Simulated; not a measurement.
One group Y is varied and pulled off as a radical: Y-Sn(N(CH3)2)3. All species are isolated molecules in the gas phase. Each species was relaxed from one start; no search for lower structures was made at this level. In the def2 sets, heavy atoms carry core potentials. Strings in code marks are SMILES.

Quantity: electronic energy of homolysis of the metal–ligand bond (relaxed doublet parts, no counterpoise, zero-point or spin–orbit term), in eV. In def2-SVP and cc-pVDZ the basis set superposition error makes bonds too strong.

Fragment left after the loss: `C[N](C)[Sn]([N](C)C)[N](C)C` (neutral, multiplicity 2). Bound species: phenyl: `C[N](C)[Sn]([c]1ccccc1)([N](C)C)[N](C)C` (neutral, multiplicity 1), with this geometry (Å):

```xyz
39

C     -1.0268    -0.8309    -2.7490
N     -1.3158     0.1483    -1.7354
C     -2.6811     0.6069    -1.7555
Sn    -0.3505     0.0778     0.0630
C      1.7196    -0.3099    -0.2828
C      2.5101    -0.8874     0.7197
C      3.8766    -1.0820     0.5189
C      4.4674    -0.6973    -0.6841
C      3.6914    -0.1130    -1.6844
C      2.3249     0.0817    -1.4843
N     -0.8271     1.8807     0.8857
C     -0.6974     3.0579     0.0657
C     -0.4909     2.1061     2.2682
N     -1.0367    -1.2384     1.4659
C     -0.6781    -2.6293     1.3855
C     -2.3455    -1.0165     2.0249
H      0.0170    -1.1761    -2.6834
H     -1.1651    -0.4037    -3.7623
H     -1.6771    -1.7311    -2.6927
H     -2.9106     1.1265    -2.7071
H     -3.4218    -0.2160    -1.6535
H     -2.8638     1.3205    -0.9372
H      2.0590    -1.1865     1.6704
H      4.4836    -1.5350     1.3069
H      5.5379    -0.8503    -0.8414
H      4.1530     0.1948    -2.6261
H      1.7278     0.5477    -2.2737
H     -1.4063     3.8439     0.3923
H     -0.9232     2.8262    -0.9867
H      0.3184     3.5091     0.0984
H     -0.5666     1.1713     2.8450
H     -1.1858     2.8365     2.7272
H      0.5364     2.5065     2.4132
H     -0.6345    -3.0856     2.3946
H      0.3159    -2.7589     0.9290
H     -1.3961    -3.2376     0.7930
H     -2.3924    -1.3663     3.0753
H     -3.1529    -1.5470     1.4745
H     -2.5927     0.0564     2.0223
```

**Question.** Predict the electronic energy of homolysis of the metal–ligand bond (relaxed doublet parts, no counterpoise, zero-point or spin–orbit term) from PBE0-D3(BJ)/def2-SVP.

**Answer.** 3.03 eV.
